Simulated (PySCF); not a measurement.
AlF2I, singlet, geometry from GFN2-xTB (such geometries of metal compounds can be far from the true shape) (all electrons, no relativity).

PySCF was given this input:
```python
from pyscf import gto, scf, mcscf
import numpy

mol = gto.Mole()
mol.atom = '''
    Al   -1.04092984    0.60882840   -0.67088906
    F    -2.49372576   -0.12236126   -0.87063482
    F    -0.90122339    2.10802963   -1.31744181
    I     0.83182321   -0.48652424    0.53611788
'''
mol.basis = 'sto-3g'
mol.verbose = 4
mol.build()

mf = scf.RHF(mol)
mf.kernel()
mc = mcscf.CASCI(mf, 3, 4)
mc.fix_spin_(ss=0.0)
mc.kernel()
occ = numpy.linalg.eigvalsh(mc.fcisolver.make_rdm1(mc.ci, mc.ncas, mc.nelecas))[::-1]
ss = mc.fcisolver.spin_square(mc.ci, mc.ncas, mc.nelecas)[0]
print('natural occupations', occ.round(4), ' <S^2>', round(ss, 4))
```

Question: Give the number of basis functions at the level CASCI(4,3)/STO-3G (PySCF).

Answer: 46

Question: Give the SCF-reference dipole moment at the level CASCI(4,3)/STO-3G.

Answer: 1.91 D

Question: Give the natural occupations of the active orbitals at the level CASCI(4,3)/STO-3G.

Answer: 2.00, 2.00, 0.00

Question: Give the nuclear repulsion energy at the level CASCI(4,3)/STO-3G.

Answer: 376.9652 Eh

Question: Give the SCF-reference Mulliken (on the basis functions themselves) charges in atom order at the level CASCI(4,3)/STO-3G.

Answer: Al1 1.06, F2 -0.36, F3 -0.36, I4 -0.34

Question: What is the computed SCF-reference HOMO energy (CASCI(4,3)/STO-3G)?

Answer: -7.45 eV
